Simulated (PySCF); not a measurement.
B(F)2(OH)(NH3) (BF₂H₄NO), SMILES N.OB(F)F (of its parts, which are bonded in the computed structure), neutral, multiplicity 1.

The structure is a stationary point at B3LYP-D3(BJ)/def2-SVP. The values are those of a single conformer.

Calculation: TDA-PBE0/def2-SVPD (PySCF 2.14.0).

Vertical excitations. Gas-phase values at a fixed geometry. State labels are in the subgroup Cs.

```json
[
 {"state": "S1", "symmetry": "A\"", "energy (eV)": "7.12", "λ (nm)": "174", "f": "0.010", "main pairs": "HOMO→LUMO 98 %"},
 {"state": "S2", "symmetry": "A\"", "energy (eV)": "8.26", "λ (nm)": "150", "f": "0.019", "main pairs": "HOMO→LUMO+1 95 %"},
 {"state": "S3", "symmetry": "A'", "energy (eV)": "8.32", "λ (nm)": "149", "f": "0.014", "main pairs": "HOMO−1→LUMO 98 %"},
 {"state": "S4", "symmetry": "A'", "energy (eV)": "8.87", "λ (nm)": "140", "f": "0.110", "main pairs": "HOMO−3→LUMO 98 %"},
 {"state": "S5", "symmetry": "A\"", "energy (eV)": "8.97", "λ (nm)": "138", "f": "0.010", "main pairs": "HOMO−2→LUMO 95 %"},
 {"state": "S6", "symmetry": "A'", "energy (eV)": "9.14", "λ (nm)": "136", "f": "0.006", "main pairs": "HOMO→LUMO+3 98 %"},
 {"state": "S7", "symmetry": "A\"", "energy (eV)": "9.16", "λ (nm)": "135", "f": "0.002", "main pairs": "HOMO→LUMO+2 93 %"},
 {"state": "S8", "symmetry": "A\"", "energy (eV)": "9.50", "λ (nm)": "130", "f": "0.003", "main pairs": "HOMO−4→LUMO 96 %"},
 {"state": "S9", "symmetry": "A'", "energy (eV)": "9.58", "λ (nm)": "129", "f": "0.028", "main pairs": "HOMO−1→LUMO+1 93 %"},
 {"state": "S10", "symmetry": "A\"", "energy (eV)": "9.71", "λ (nm)": "128", "f": "0.003", "main pairs": "HOMO→LUMO+4 93 %"},
 {"state": "T1", "symmetry": "A\"", "energy (eV)": "7.01", "λ (nm)": "177", "f": "0", "main pairs": "HOMO→LUMO 93 %"},
 {"state": "T2", "symmetry": "A\"", "energy (eV)": "7.98", "λ (nm)": "155", "f": "0", "main pairs": "HOMO→LUMO+1 86 %"},
 {"state": "T3", "symmetry": "A'", "energy (eV)": "8.22", "λ (nm)": "151", "f": "0", "main pairs": "HOMO−1→LUMO 94 %"},
 {"state": "T4", "symmetry": "A'", "energy (eV)": "8.58", "λ (nm)": "144", "f": "0", "main pairs": "HOMO−3→LUMO 94 %"}
]
```
Triplets are in the Tamm–Dancoff approximation.
